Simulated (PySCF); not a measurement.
NICS in one family of compounds.

NICS = −σ at a ghost point: NICS(0) at the centroid of the ring atoms, NICS(1) 1 Å to either side along the normal of their mean plane, zz for the tensor component along that normal. Level: GIAO B97-2/pcSseg-1 (PySCF, non-relativistic, gas phase) on the PBE0-D3(BJ)/def2-SVP geometries, one conformer each. Atom numbers follow the mapped SMILES.

Question: Order these rings by mean NICS(1)zz, lowest (most negative) first (ppm).
A. ring C3–N4–N5–N6–C7 in `[CH2:1]=[CH:2][c:3]1[n:4][nH:5][n:6][c:7]1[SiH3:8]`
B. ring N4–N5–C6–C7–N9 in `[CH3:1][SiH:2]([CH3:3])[n:4]1[n:5][cH:6][c:7]([SiH3:8])[n:9]1`
C. ring N4–N5–C6–C7–N9 in `[CH2:1]=[CH:2][CH2:3][n:4]1[n:5][cH:6][c:7]([SiH3:8])[n:9]1`

Answer: B (-35.3), C (-34.0), A (-32.3).

```
                  SMILES                                                 ring  NICS(0)  NICS(1)  NICS(1)zz  HOMA  rms pucker (Å)  ring atoms with four or more neighbours
C[SiH](C)n1ncc([SiH3])n1  5-membered ring with 3 N; formal bonds all aromatic    -13.3    -14.0      -35.3  0.95            0.00                                        0
     C=CCn1ncc([SiH3])n1  5-membered ring with 3 N; formal bonds all aromatic    -13.6    -13.6      -34.0  0.97            0.00                                        0
     C=Cc1n[nH]nc1[SiH3]  5-membered ring with 3 N; formal bonds all aromatic    -12.6    -12.9      -32.3  0.93            0.00                                        0
```

NICS(0) gives another order. The isotropic NICS(1) gives the same order. HOMA uses Krygowski's 1993 parameters. NICS(1) and NICS(1)zz are means over the two faces.

Timing: 3 timed runs behind this (B97-2/pcSseg-1 NMR shielding; inputs of 15 to 20 atoms) needed 33 to 38 s of wall time each, on one thread of various Arm Neoverse processors. The machines were shared, so the times are rough.
